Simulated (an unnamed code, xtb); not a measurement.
Isomers of C3H4F3NO in order of energy

3 gas-phase structures of C3H4F3NO, from a drawn sample of its isomers (lower ones may exist). Each was relaxed with GFN2-xTB:

A. `N[C@@H]1O[C@@H]1C(F)(F)F`, a singlet
B. `N[C@@H]1O[C@H]1C(F)(F)F`, a singlet
C. `N[C@@]1(C(F)(F)F)CO1`, a singlet

**Question.** Make a reasoned guess at their ranking by r2SCAN-D4/def2-SVP single-point energy.

**Answer.** Calculated order at r2SCAN-D4/def2-SVP: B (0.0), A (0.9), C (2.1) kcal/mol. Less than 1 kcal/mol parts B and A, so the order within that pair means little.

Energies above the lowest of each column, in kcal/mol; the last columns are at B3LYP-D3(BJ)/def2-SVP geometries:

```json
{"structure": "B", "GFN2-xTB": "0.0", "HF/STO-3G": "0.0", "r2SCAN-D4/def2-SVP": "0.0", "B3LYP-D3(BJ)/def2-SVP": "0.0", "CCSD(T)/def2-SVP + ΔMP2/def2-TZVPP": "0.0"}
{"structure": "A", "GFN2-xTB": "0.4", "HF/STO-3G": "0.3", "r2SCAN-D4/def2-SVP": "0.9", "B3LYP-D3(BJ)/def2-SVP": "0.5", "CCSD(T)/def2-SVP + ΔMP2/def2-TZVPP": "1.0"}
{"structure": "C", "GFN2-xTB": "2.5", "HF/STO-3G": "2.1", "r2SCAN-D4/def2-SVP": "2.1", "B3LYP-D3(BJ)/def2-SVP": "1.7", "CCSD(T)/def2-SVP + ΔMP2/def2-TZVPP": "1.8"}
```

Every level run on B puts it lowest or level with the lowest. Flexible structures stand in one conformer each, not always the lowest. ΔMP2 is the change of the MP2 energy from the smaller to the larger basis.

Programs: unnamed code, xtb 6.7.1.

Wall times with 12 atoms in the input: unnamed code (15 runs), 0.18 to 20 s each. They ran on 2 threads of Intel Xeon 6975P-C (Granite Rapids). The times give a sense of scale. The hosts were shared, so the times are rough. The unnamed code was a development build.
